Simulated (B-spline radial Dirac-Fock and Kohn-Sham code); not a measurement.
## Fm⁹⁶⁺: scattering cross sections and density moments

System: the Fm⁹⁶⁺ ion in the configuration [He] 2s2.

Model: relativistic Hartree-Fock (Dirac-Fock) wave functions, averaged over the configuration. Program: a radial atomic solver.

| Quantity | Value |
| --- | --- |
| Sum of ⟨r⟩ | 0.1196 bohr |
| Sum of ⟨r²⟩ | 0.005956 bohr² |
| Sum of ⟨1/r⟩ | 364.62 per bohr |
| Langevin diamagnetic susceptibility | -0.00472 × 10⁻⁶ cm³/mol |
| Lamb shielding (α²/3)Σ⟨1/r⟩ | 6472 ppm |

Coherent scattering is the Thomson cross section weighted by f₀², without anomalous dispersion; incoherent scattering is Klein-Nishina weighted by S. The Lamb formula is the non-relativistic shielding expression. Electron correlation is left out. A dash stands where the photon energy is too low for the impulse approximation behind that column.

```tsv
hν (keV)	coherent (b)	incoherent (b)	incoherent per electron (b)
1	10.64	–	–
2	10.64	–	–
8.0478	10.59	–	–
10	10.57	–	–
20	10.35	–	–
30	10.00	–	–
200	3.358	–	–
1000	0.3765	0.7359	0.184
```

Values without a named source are computed, but for edge energies of neutral atoms, which are taken from tables.
